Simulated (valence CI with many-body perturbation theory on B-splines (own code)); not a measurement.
**A CI+MBPT run for Cf83+**

Computed by configuration interaction combined with many-body perturbation theory (CI+MBPT): five valence electrons over a frozen Dirac-Fock core [Ne], radial functions for each j: 6 s, 6 p, 5 d, 3 f, 1 g, with the one-electron correlation potential Σ1 (screened to all orders), the two-electron term Σ2, the three-electron term Σ3, Breit, model QED; selected single and double excitations, second order for the rest, scaled by the run's own slope (own B-spline code, finite nucleus).

Command, and the settings that its task file holds:

```sh
python run_cv.py task.json out
```

```
atom Cf  Z=98  mass_number=251  rms_radius_fm=5.8435
core [Ne]
valence 3s2 3p3
avg = 1
basis = S
breit = 1
cap = 10000
capref = 1200
cscale = 1
de = 0.0
dress = 0
eps = 2e-08
extrap = 1
h = 0.27
hh = 1
l2 = 3
lcore = 6
maxit = 60
n2 = 5
natural = 1
nlev = 21
nno = [3, 3, 3, 2, 1]
nroot = 26
nsp = [3, 3, 2, 1, 0]
pt2 = 1
qed = 1
rpa = 1
s1 = 1
s2 = -1
s3 = 1
screen = 1
tol = 2e-05
whole = 1
```

It took 13 s on 1 thread of Intel(R) Xeon(R) 6975P-C (Granite Rapids), on a shared host.

Log. The first blocks belong to the next ion, which gives the ionisation energy. Fields: 2J, parity (1 odd), roots, reference size, generating configurations, candidates as configurations/state functions, variational space P, stored matrix elements, Davidson steps; e2 is the range of second-order energies in hartree. The first line gives the box (bohr), its intervals, the orbitals and the steps of their self-consistent field. Window is the range of levels sought, series limit the energy at which the first omitted orbital would enter, core excitation an estimate of the first excitation out of the core, left out the lowest levels not solved, and shifts from estimates the range by which levels moved from their first estimate, all in cm⁻¹.

```
rmax 1.0 intervals 52 orbitals 36 references ['3s2 3p3', '3s2 3p2 3d', '3s 3p4', '3s2 3p 3d2', '3s 3p3 3d'] scf 3 t 0.5
2J=0 par=0 roots 2 ref 24 generators 6 cand 2710/4112 P 722/1000 nnz 0 it 0
2J=0 par=0 roots 2 ref 24 generators 8 cand 2458/4106 P 1414/2122 nnz 0 it 5
   second order: generators 8 cand 1766/2984 e2 -0.00001 -0.00000
reference levels 559, estimated 67, window 16569323 1/cm; series limit 62298101, core excitation 117020692
2J=3 par=1 roots 5 ref 66 generators 7 cand 5371/44593 P 961/3587 nnz 1.3e+06 it 5
2J=3 par=1 roots 5 ref 66 generators 16 cand 6998/63423 P 2089/9999 nnz 9e+06 it 6
   second order: generators 20 cand 7854/89795 e2 -0.00130 -0.00034
2J=3 par=0 roots 7 ref 71 generators 7 cand 5375/44530 P 898/3596 nnz 1.4e+06 it 5
2J=3 par=0 roots 7 ref 71 generators 16 cand 7035/67270 P 2027/9999 nnz 8.4e+06 it 6
   second order: generators 24 cand 7678/81111 e2 -0.00317 -0.00089
2J=5 par=0 roots 7 ref 74 generators 6 cand 5146/49080 P 868/3592 nnz 1.4e+06 it 5
2J=5 par=0 roots 7 ref 74 generators 17 cand 7661/90121 P 1925/9991 nnz 8.5e+06 it 9
   second order: generators 22 cand 6854/84337 e2 -0.00379 -0.00175
2J=5 par=1 roots 5 ref 65 generators 6 cand 5693/55177 P 834/3569 nnz 1.4e+06 it 5
2J=5 par=1 roots 5 ref 65 generators 13 cand 7143/83903 P 1851/9979 nnz 8.7e+06 it 9
   second order: generators 21 cand 7642/88402 e2 -0.00587 -0.00199
2J=1 par=1 roots 4 ref 41 generators 6 cand 4684/22656 P 1168/3554 nnz 1.2e+06 it 5
2J=1 par=1 roots 4 ref 41 generators 12 cand 6108/33243 P 2751/10000 nnz 8.3e+06 it 8
   second order: generators 19 cand 6765/47011 e2 -0.00013 -0.00008
2J=1 par=0 roots 5 ref 44 generators 7 cand 5382/27579 P 1180/3550 nnz 1.2e+06 it 5
2J=1 par=0 roots 5 ref 44 generators 14 cand 6904/39341 P 2705/9993 nnz 7.7e+06 it 7
   second order: generators 23 cand 6543/41861 e2 -0.00067 -0.00025
2J=7 par=0 roots 4 ref 54 generators 7 cand 5830/65983 P 743/3546 nnz 1.5e+06 it 5
2J=7 par=0 roots 4 ref 54 generators 8 cand 5935/70876 P 1637/9985 nnz 9.6e+06 it 5
   second order: generators 16 cand 6791/80926 e2 -0.00350 -0.00186
2J=7 par=1 roots 2 ref 51 generators 5 cand 5003/51652 P 814/3555 nnz 1.5e+06 it 4
2J=7 par=1 roots 2 ref 51 generators 9 cand 6665/80079 P 1598/10000 nnz 1.1e+07 it 5
   second order: generators 11 cand 6099/74165 e2 -0.00215 -0.00105
2J=9 par=0 roots 2 ref 34 generators 4 cand 3846/44825 P 844/3531 nnz 1.5e+06 it 4
2J=9 par=0 roots 2 ref 34 generators 5 cand 3931/49065 P 1767/9980 nnz 1.1e+07 it 5
   second order: generators 14 cand 5967/64688 e2 -0.00078 -0.00065
left out: unestimated 24147138, estimated 18695380, shifts from estimates -165 to 27
operators 0.3
```

The Davidson iterations converged. The settings are bad on purpose, so the numbers may not be properties of the ion.

The last digits are not significant, and no measured levels were compared; by estimate large intervals hold to a few tenths of a per cent, small ones and those within an open d or f shell to about a per cent. Among the levels kept, up to 830 cm⁻¹ of a level comes from second order outside the variational space, and about a tenth of that is noise between levels of different J, which matters for small intervals.

```yaml
Valence_energy: -2473.362 hartree
Ionisation_energy: "11826 eV (NIST: 11820 ± 190 eV (theoretical))"
Reference_configurations_for_the_orbitals: 3s2 3p3, 3s2 3p2 3d, 3s 3p4, 3s2 3p 3d2, 3s 3p3 3d
Radial_orbitals: 36
Box_radius: 1.003 bohr
Largest_variational_space: 10000
Lowest_levels: (3s^2 3p1/2^2 3p3/2) J=3/2 0.00, (3s^2 3p1/2^2 3d3/2) J=3/2 2677.6, (3s^2 3p1/2^2 3d5/2) J=5/2 5235.9, (3s^2 3p1/2 3p3/2^2) J=3/2 11409, (3s^2 3p1/2 3p3/2^2) J=5/2 11532, (3s^2 3p1/2 3p3/2^2) J=1/2 11716, (3s 3p1/2^2 3p3/2^2) J=5/2 13678, (3s^2 3p1/2 3p3/2 3d3/2) J=3/2 [a] 13931, (3s 3p1/2^2 3p3/2^2) J=1/2 14017, (3s^2 3p1/2 3p3/2 3d3/2) J=5/2 [a] 14038, (3s^2 3p1/2 3p3/2 3d3/2) J=1/2 [a] 14094, (3s^2 3p1/2 3p3/2 3d3/2) J=3/2 [b] 14116, (3s^2 3p1/2 3p3/2 3d3/2) J=7/2 14169, (3s^2 3p1/2 3p3/2 3d3/2) J=5/2 [b] 14559 × 10³ cm⁻¹
```

Levels are named by their leading jj configuration (3d3/2^4 stands for four electrons in 3d with j = 3/2), which in mixed levels can hold well under half, so a name can repeat and another be missing. Letters in brackets count levels of one name in rising energy.
